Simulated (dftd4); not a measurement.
GeI, charge +1, singlet, at a GFN2-xTB geometry (a state made from the parent by changing its charge); D4 for revpbe (dftd4).

Here is a job for dftd4.
```
$ dftd4 mol.xyz --func revpbe --charge 1 --json dftd4.json --noedisp --property

# file mol.xyz
2

Ge    -0.00000000    -0.00000000    -1.52512381
I      0.00000000     0.00000000     0.92082947
```

The log (banner, timings and long lists left out):

```
                    ____  _____ _____     ____  _  _
      -------------|  _ \|  ___|_   _|---|  _ \| || |------------
     |             | | | | |_    | | ___ | | | | || |_           |
     |             | |_| |  _|   | ||___|| |_| |__   _|          |
     |             |____/|_|     |_|     |____/   |_|            |
     |             ===================================           |
     |            E. Caldeweyher, S. Ehlert & S. Grimme          |
     |          Mulliken Center for Theoretical Chemistry        |
     |                    University of Bonn                     |
      -----------------------------------------------------------

Rational (Becke-Johnson) damping: revpbe-D4-ATM
---------------------
  s6         1.0000
  s8         1.7468
  s9         1.0000
  a1         0.5363
  a2         3.0726
 alp        16.0000
--------------------

Atomic data, radii in Ångström:
------------------------------------------------------
   Z          R(cov)      r4/r2   hardness         EN
------------------------------------------------------
  32 Ge       1.4533     2.9321     0.3393     2.0100
  53 I        1.7600     2.9281     0.4104     2.6600
------------------------------------------------------

Atomic reference systems (in atomic units):
----------------------------------------------------------------------------
   Z        #      CN     q+Z       C6(AA)   #      CN     q+Z       C6(AA)
----------------------------------------------------------------------------
  32 Ge     1  0.0000 32.0000     367.7871   2  0.8994 32.0094     318.5431
            3  1.8553 31.9941     290.3410   4  2.7845 31.9684     236.2571
            5  3.7182 31.9355     189.5578
  53 I      1  0.0000 25.0000     353.7504   2  0.9124 24.8626     380.6589
----------------------------------------------------------------------------

Atomic properties (in atomic units):
----------------------------------------------------------------------------
     #    Z              CN          q      C6(AA)        C8(AA)   alpha(0)
----------------------------------------------------------------------------
     1   32 Ge       0.8833     0.5640    297.3910    27390.4937    36.3933
     2   53 I        0.8833     0.4360    340.1618    31243.6975    31.8586
----------------------------------------------------------------------------

Molecular properties (in atomic units):
----------------------------------------
 molecular C6                1262.8996
 molecular C8              116151.0805
----------------------------------------

Dispersion energy:      -3.3794536817345E-03 Eh

[Info] JSON dump of results written to 'dftd4.json'
```
